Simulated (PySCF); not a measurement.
Input for PySCF:
```python
from pyscf import gto, scf, mp

mol = gto.M(
    atom='''
C     0.020962   -0.291180   -1.196607
C     0.004407    0.004021    0.017111
H     0.107673   -0.539854   -2.209945
O    -0.032486    0.282851    1.160865
''',
    basis='def2-tzvpp',
    charge=0,
    spin=1,
    verbose=4,
)

mf = scf.UHF(mol)
mf.kernel()

pt = mp.MP2(mf, frozen=3)
pt.kernel()
print('E(MP2) = %.10f' % pt.e_tot)
```

What does this run give for the SCF-reference Mulliken (on the basis functions themselves) charges in atom order, SCF-reference HOMO energy?


```
Item                                                                                                            Result
--------------------------------------------------------------------------------  ------------------------------------
SCF-reference Mulliken (on the basis functions themselves) charges in atom order  C1 -0.36, C2 0.44, H3 0.23, O4 -0.30
SCF-reference HOMO energy                                                                                    -10.12 eV
```

These values belong to the state on which the SCF converged, which isn't shown to be the lowest.
